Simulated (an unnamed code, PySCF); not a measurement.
Stretching the Si1–H2 bond in HISi (SMILES [SiH]I) (multiplicity 1 held, fragments rigid). Energies count from the point at 1.522 Å.
Geometry at that point (charge 0, multiplicity 1):
```xyz
3

Si    -1.12141    -0.93268     1.27809
H     -2.09418    -1.38630     0.19834
I      0.33574     0.27253    -0.34135
```

Restricted levels (R-, RO-) in cc, def2 and unpolarised 6-31G sets keep to the state of the molecule at rest. Unrestricted levels (U-) break spin symmetry where that is lower. Active spaces are followed from a long bond inwards. Levels need not reach the same state.

Frozen-core correlation. Filled d and f shells under p-block atoms count as core. Rows in LANL2DZ carry no dispersion term and start afresh at each structure. LANL2DZ brings its own core potentials from Na on.

The values were computed with the unnamed code (Gaussian basis) for Hartree–Fock, density functionals and correlated methods; PySCF for LANL2DZ rows. Each number belongs to the level named beside it. In def2 rows elements past Kr take small-core potentials, without spin–orbit coupling.

| level | energy at R = 4.872 Å (kJ/mol) |
|---|---|
| U-HF/LANL2DZ | 209.0 |
| U-r2SCAN/def2-TZVPP | 303.5 |
| R-B3LYP/def2-TZVPP | ___ |
| U-MP2/def2-TZVPP | 286.8 |
| U-CCSD/def2-TZVPP | 311.7 |
| R-CCSD(T)/def2-TZVPP | 225.3 |
| CASSCF(2,2)/def2-TZVPP | 281.5 |
| FIC-NEVPT4(SD) on CASSCF(2,2)/def2-TZVPP | 306.4 |
| FIC-MRCISD+Q on CASSCF(2,2)/def2-TZVPP | 312.8 |

The R-CCSD(T) value, 225.3 kJ/mol, lies far below the NEVPT4(SD) and MRCISD+Q values because coupled cluster on a closed-shell reference breaks down at so long a bond: it is a failure of the method, not the bond's true energy.

Q: Complete the blanks.

A: 
- R-B3LYP/def2-TZVPP, energy at R = 4.872 Å (kJ/mol): 440.3

Doubts at one or more of the structures used: a spin-contaminated determinant (U-HF/LANL2DZ, U-r2SCAN/def2-TZVPP, U-MP2/def2-TZVPP, U-CCSD/def2-TZVPP); a restricted determinant that unrestricted orbitals would lower (R-B3LYP/def2-TZVPP, R-CCSD(T)/def2-TZVPP); T1 above 0.05 (U-CCSD/def2-TZVPP, R-CCSD(T)/def2-TZVPP); other coupled-cluster roots lie near (R-CCSD(T)/def2-TZVPP).

The unnamed code is a first-principles code.
